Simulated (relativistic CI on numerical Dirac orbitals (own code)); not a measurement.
Forbidden transitions in Cn⁶⁴⁺

Computed by Dirac-Coulomb-Breit CI, orbitals from a KLI potential per configuration, model QED, unscaled Slater integrals (own radial code, finite nucleus).

Configurations in the expansion (outside the closed core [Ar] 3d10): 4s²4p⁶4d¹⁰4f², 4s²4p⁶4d⁹4f³, 4s²4p⁵4d¹⁰4f³, 4s²4p⁶4d¹⁰4f5s, 4s²4p⁶4d¹⁰4f5p, 4s²4p⁶4d¹⁰5s², 4s4p⁶4d¹⁰4f³, 4s²4p⁶4d⁹4f²5s, 4s²4p⁶4d¹⁰5s5p, 4s²4p⁶4d¹⁰4f5d, 4s²4p⁶4d⁹4f²5p, 4s²4p⁶4d¹⁰4f5f, 4s²4p⁶4d¹⁰4f5g, 4s²4p⁶4d¹⁰5p5d, 4s²4p⁵4d¹⁰4f²5s, 4s²4p⁶4d¹⁰4f6s, 4s²4p⁶4d¹⁰4f6p, 4s²4p⁶4d¹⁰4f6d, 4s²4p⁶4d¹⁰4f6g, 4s4p⁶4d¹⁰4f5s², 4s²4p⁶4d¹⁰4f7s, 4s²4p⁶4d¹⁰5s5d, 4s²4p⁶4d⁹5s²5d, 4s²4p⁶4d¹⁰5p², 4s²4p⁶4d⁹5s5p², 4s²4p⁶4d¹⁰5d², 4s²4p⁶4d⁹5s5d². Double excitations out of closed p, d and f shells are left out; levels of such configurations are missing from the list, as are those of other unlisted configurations, and high levels can miss mixing partners.

```
λ vac (Å)                    Lower                     Upper  Type   A (s⁻¹)  log gf
   27.057    4s²4p⁶4d¹⁰4f² ¹I6 [7]   4s²4p⁶4d⁹4f³ ³K°8 [168]    M2  1.23e+05   -6.64
   27.566    4s²4p⁶4d¹⁰4f² ¹I6 [7]   4s²4p⁶4d⁹4f³ ³K°8 [150]    M2  3.38e+05   -6.18
   207.08    4s²4p⁶4d¹⁰4f² ³P1 [9]    4s²4p⁶4d¹⁰4f² ¹S0 [13]    M1  1.92e+06   -4.91
   246.14    4s²4p⁶4d¹⁰4f² ³F2 [2]     4s²4p⁶4d¹⁰4f² ³P2 [8]    M1  5.26e+05   -4.62
   254.21    4s²4p⁶4d¹⁰4f² ³H5 [4]    4s²4p⁶4d¹⁰4f² ³H6 [10]    M1  1.00e+06   -3.90
   257.44    4s²4p⁶4d¹⁰4f² ³H4 [1]     4s²4p⁶4d¹⁰4f² ¹G4 [5]    M1  3.14e+05   -4.55
   262.06    4s²4p⁶4d¹⁰4f² ³P2 [8]    4s²4p⁶4d¹⁰4f² ¹D2 [12]    M1  7.36e+05   -4.42
   263.39   4s²4p⁶4d⁹4f³ ⁵H°5 [30]    4s²4p⁶4d⁹4f³ ⁵H°6 [99]    M1  1.02e+06   -3.86
   264.30  4s²4p⁶4d⁹4f³ ³M°10 [46]  4s²4p⁶4d⁹4f³ ³N°11 [120]    M1  3.84e+05   -4.03
   265.65    4s²4p⁶4d¹⁰4f² ¹G4 [5]    4s²4p⁶4d¹⁰4f² ³F4 [11]    M1  5.17e+05   -4.31
   269.27    4s²4p⁶4d¹⁰4f² ³F3 [6]    4s²4p⁶4d¹⁰4f² ³F4 [11]    M1  6.07e+05   -4.23
   269.61   4s²4p⁶4d⁹4f³ ⁵K°7 [37]   4s²4p⁶4d⁹4f³ ⁵K°8 [103]    M1  1.25e+06   -3.64
   273.25   4s²4p⁶4d⁹4f³ ³L°7 [47]   4s²4p⁶4d⁹4f³ ³K°8 [117]    M1  5.31e+05   -4.00
   276.14    4s²4p⁶4d¹⁰4f² ³H4 [1]     4s²4p⁶4d¹⁰4f² ³H5 [4]    M1  9.67e+05   -3.91
   281.84   4s²4p⁶4d⁹4f³ ⁵L°8 [32]   4s²4p⁶4d⁹4f³ ⁵L°9 [100]    M1  1.35e+06   -3.52
   292.96   4s²4p⁶4d⁹4f³ ³M°9 [42]  4s²4p⁶4d⁹4f³ ⁵L°10 [105]    M1  3.39e+05   -4.04
   295.17    4s²4p⁶4d¹⁰4f² ³F2 [2]     4s²4p⁶4d¹⁰4f² ³F3 [6]    M1  6.30e+05   -4.24
   306.29  4s²4p⁶4d⁹4f³ ³M°10 [46]  4s²4p⁶4d⁹4f³ ⁵L°10 [105]    M1  3.84e+05   -3.94
   313.04   4s²4p⁶4d⁹4f³ ³L°7 [18]    4s²4p⁶4d⁹4f³ ⁵L°8 [32]    M1  9.22e+05   -3.64
   335.33    4s²4p⁶4d¹⁰4f² ¹I6 [7]    4s²4p⁶4d¹⁰4f² ³H6 [10]    M1  1.59e+05   -4.46
```

Terms are leading LS components. Brackets give the number of a level in order of energy, since labels repeat. The list gives strong lines, with weight on those to low levels, among the lowest 400 of 2106 levels, so that lines to higher ones, which can be the strongest, are missing. Levels whose partners in the same complex of configurations lie outside the list can be far off, and so can their lines. Rates are taken at the computed energies, electric ones in the length gauge.

At this charge energies of transitions that change n are usually good to better than 1 %, and those within a shell (Δn = 0) to a few per cent.

Problem. From the table, what is the radiative lifetime of 4s²4p⁶4d¹⁰4f² ³H6?

Solution. The listed rates from this level add up to about 1.16e+06 s⁻¹, 100 % of its decay; with all channels τ = 8.62e-07 s.

LS names give the leading component of a level, which can be under half, so a name can repeat, a term be missing and a line seem to break the LS rules.

The calculation behind this needed 2.2 s on one thread of Intel Xeon 6975P-C (Granite Rapids). The host was shared with other jobs, which can slow a run.
